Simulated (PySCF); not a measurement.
Several molecules and their computed UV-vis stick spectra, shuffled. Computed, not measured: PySCF 2.14.0, density-fitted response routines, TDDFT B3LYP/def2-SVPD, vertical, gas phase, core orbitals frozen in the response. Geometries: PBE0-D3(BJ)/def2-SVP; one conformer of each isolated species. Triplets are in the Tamm–Dancoff approximation.

A. `c1(F)c(O)c(cc(c1)F)F`
B. `C[C@@H]1CC[Si@H](C)C1`
C. `C#C/C=C\C(F)(F)F`
D. `[SiH3]O[SiH2]N([SiH3])[SiH3]`
E. `CC#[N]->[Cu][NH2]`

Lowest singlet levels (six at most, fewer where fewer were computed) with oscillator strengths:

1. 246 nm (f 0.034); 227 nm (f 0.000); 210 nm (f 0.034); 195 nm (f 0.000); 185 nm (f 0.001); 182 nm (f 0.554)
2. 260 nm (f 0.000); 234 nm (f 0.258); 200 nm (f 0.000); 171 nm (f 0.001); 171 nm (f 0.289); 167 nm (f 0.000)
3. 203 nm (f 0.006); 188 nm (f 0.020); 178 nm (f 0.046); 176 nm (f 0.000); 174 nm (f 0.003); 170 nm (f 0.004); T1 5.83 eV
4. 410 nm (f 0.003); 373 nm (f 0.061); 340 nm (f 0.017); 310 nm (f 0.010); 303 nm (f 0.032); 282 nm (f 0.048); T1 2.91 eV
5. 173 nm (f 0.021); 166 nm (f 0.023); 165 nm (f 0.006); 161 nm (f 0.059); 159 nm (f 0.017); 157 nm (f 0.020)

Question: Match each spectrum to its molecule.

Answer: 1 = A, 2 = C, 3 = D, 4 = E, 5 = B.
- A: S1 at 5.04 eV, HOMO→LUMO (79%), HOMO-1→LUMO+1 (20%); Löwdin shares by element: HOMO carbon 44% or more, oxygen 19% (atoms not listed hold the other 37%); LUMO carbon 72% or more (atoms not listed hold the other 28%); HOMO -6.78 and LUMO -0.98 eV; point group Cs, 2 of its 6 listed states under f = 0.0005.
- B: S1 at 7.16 eV, HOMO→LUMO (97%); Löwdin shares by element: HOMO carbon 52% or more, silicon 20% (atoms not listed hold the other 28%); LUMO carbon 24% or more, silicon 14% (atoms not listed hold the other 63%); HOMO -7.64 and LUMO 0.38 eV.
- C: S1 at 4.77 eV, HOMO-1→LUMO (99%); Löwdin shares by element: HOMO carbon 89% or more; LUMO carbon 81% or more (atoms not listed hold the other 19%); HOMO -7.60 and LUMO -2.12 eV; point group Cs, 3 of its 6 listed states under f = 0.0005.
- D: S1 at 6.11 eV, HOMO→LUMO (96%); Löwdin shares by element: HOMO nitrogen 49%, silicon 19% or more, hydrogen 6% or more (atoms not listed hold the other 26%); LUMO silicon 49% (atoms not listed hold the other 51%); HOMO -7.60 and LUMO -0.47 eV.
- E: S1 at 3.02 eV, HOMO→LUMO (99%); for S1 the Löwdin share of copper is 21% in HOMO and 12% in LUMO; HOMO -4.77 and LUMO -0.92 eV; point group Cs.

Run times: 5 timed runs behind this (TDDFT B3LYP/def2-SVPD; inputs of 10 to 21 atoms) took 20 s to 1.8 min of wall time each (median 46 s), on one thread of Arm Neoverse N1 (where recorded). Some hosts were shared with other jobs.
